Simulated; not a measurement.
Consider the redistribution: `B[SiH](C)CC` + `C[O][SnH]([F])[Cl]` → `[BH2][SnH]([Cl])[O]C` + `CC[SiH](C)F`.

Gas-phase electronic energies from the program, PBE0-D4/def2-TZVP geometries. CBS: MP2 limit from def2 TZ/QZ plus the TZ coupled-cluster correction, frozen cores. DFT in def2-TZVPP. Elements past krypton have def2 core potentials. For Sn outer-core shells are correlated without core-valence functions, which leaves a few kJ/mol of doubt a bond. Each species was taken in one conformer, which may not be the lowest.

```tsv
level	ΔE (kJ/mol)
r2SCAN-D4	-104.7
SCS-MP2/def2-TZVPP	-117.0
CCSD(T)/def2-TZVPP	-113.0
CCSD/CBS(def2)	-113.4
```

Task: What does CCSD(T)/CBS give? (Best estimate.)

Result: Computed: -109.9 kJ/mol. The listed levels differ from it by 5.2, -7.1, -3.1, -3.5 kJ/mol.

Largest T1 diagnostic among the species: 0.014.

From PBE to PBE0 (25 % exact exchange), in def2-TZVPP and without D4, ΔE moves by −8.9 kJ/mol.

CCSD(T)/CBS has its own doubt, a few kJ/mol and more with outer-core shells, so smaller differences from it don't rank the levels.

Wall-clock times of runs on species here (9 to 16 atoms): PBE0-D4/def2-TZVPP single point (4 runs), 1.3 to 7 s each; CCSD(T)/def2-TZVPP single point (4 runs), 75 s to 11 min each. They ran on 4 threads of various AMD EPYC and Arm Neoverse processors (where recorded). Some hosts were shared, and the program was a development build.
